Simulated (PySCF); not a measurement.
Family: strange bonding at carbon and silicon. Isolated molecules, 0 K electronic values unless said otherwise. Each species was relaxed from one start; no search for lower structures was made at this level. Strings in code marks are SMILES.

Computed with PBE-D3(BJ)/def2-SVP // B3LYP-D3(BJ)/def2-SVP in PySCF. All candidates: neutral, multiplicity 1. Excitations are Tamm–Dancoff values on a coarser integration grid. The basis has no diffuse functions, so Rydberg states are missing or too high.

```json
{
 "S1 excitation (TDA)": "2.14 eV",
 "LUMO": "-0.47 eV",
 "HOMO": "-2.55 eV"
}
```

Task: Name which member has these values.
A) diboryne with two imidazolylidenes `[B-](#[B-]c1[nH]cc[nH+]1)c1[nH]cc[nH+]1`
B) [1.1.1]propellane `C1C23CC12C3`
C) twistane `C1CC2CC3CCC2CC13`
D) disilyne with silyl groups `[SiH3][Si]#[Si][SiH3]`

Result: A, diboryne with two imidazolylidenes `[B-](#[B-]c1[nH]cc[nH+]1)c1[nH]cc[nH+]1`. The others give twistane `C1CC2CC3CCC2CC13`: 6.91 eV, 0.59 eV, -6.26 eV; [1.1.1]propellane `C1C23CC12C3`: 7.46 eV, -0.54 eV, -6.27 eV; disilyne with silyl groups `[SiH3][Si]#[Si][SiH3]`: 2.61 eV, -2.99 eV, -5.27 eV (relaxed to a folded form in which each silyl group leans over the central Si–Si bond, not to the open trans-bent disilyne)
